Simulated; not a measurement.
By single points with B3LYP-D3(BJ)/def2-SVP it is the lowest of the spin states computed. This state lies 1.04 eV below the relaxed state of multiplicity 3. The geometry has D3h symmetry (within 0.05 Å) and had no frequency check at the DFT level, so a distortion to lower symmetry isn't ruled out.

A geometry relaxed with B3LYP-D3(BJ)/def2-SVP run with an electronic-structure code, charge 0, multiplicity 1:

```xyz
22

C     -2.4354    -0.0194    -0.0011
C     -1.2227     0.7058    -0.0011
H      3.3807    -1.9515     0.0030
C     -2.4341    -1.4056    -0.0001
H     -2.1611     2.6333    -0.0029
H      1.2004    -3.1880     0.0027
H      3.3611     0.5550     0.0012
H      2.1607     2.6337    -0.0008
C     -1.2012     2.1186    -0.0021
C      1.2009     2.1188    -0.0009
N      0.0000     0.0000     0.0000
H     -3.3612     0.5544    -0.0019
H     -3.3804    -1.9521    -0.0001
C      1.2345    -2.0994     0.0020
C     -0.0002     2.8108    -0.0020
C      2.4354    -0.0190     0.0012
C     -1.2341    -2.0996     0.0009
C      1.2226     0.7060     0.0001
H     -0.0003     3.9036    -0.0028
C      2.4343    -1.4052     0.0021
C      0.0001    -1.4118     0.0010
H     -1.1999    -3.1882     0.0017
```

Problem. Write the SMILES of this molecule.

Solution. aza-[2]triangulene (central N), multiplicity 1 `C1=CC2=CC=CC3=CC=CC(=C1)N23`
